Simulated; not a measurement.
Q: The table gives one normalised radial function P(r) = r R(r) of Mt in [Rn] 5f14 6d8 7s1 (r in bohr). Calculated with a radial shooting solver on a logarithmic mesh with Libxc functionals: scalar-relativistic Kohn-Sham, BLYP, spin-unpolarised, spherical densities, finite nucleus; Fermi nuclear charge, rms radius 6.02 fm (estimated from 0.836 A^(1/3) + 0.57 fm).

r,P
0.000542,0.0020
0.000862,0.0041
0.001382,0.0084
0.002216,0.0171
0.003552,0.0341
0.005695,0.0654
0.009057,0.1160
0.01452,0.1823
0.02328,0.2192
0.03732,0.1227
0.05983,-0.1545
0.09592,-0.2781
0.1526,0.1702
0.2446,0.3214
0.3921,-0.4913
0.6286,-0.0794
1.008,1.0171
1.603,0.7459
2.57,0.1640
4.12,0.0099
6.605,0.0001

Which n and l does it have? It may be an empty orbital.

A: n = 6, l = 1: the number of nodes gives n - l - 1 = 4, the rise at small r (about r^(l+1), flatter next to the nucleus through relativity) gives l, and the extent must fit the shell. The curve is that of 6p. 6p: eigenvalue -49.187 eV, 4 radial nodes at r = 0.0471, 0.133, 0.299, 0.647 bohr, <r> = 1.26 bohr, 90 % of the charge inside 1.81 bohr.

The calculation behind this took 0.4 s on one thread (processor not recorded).
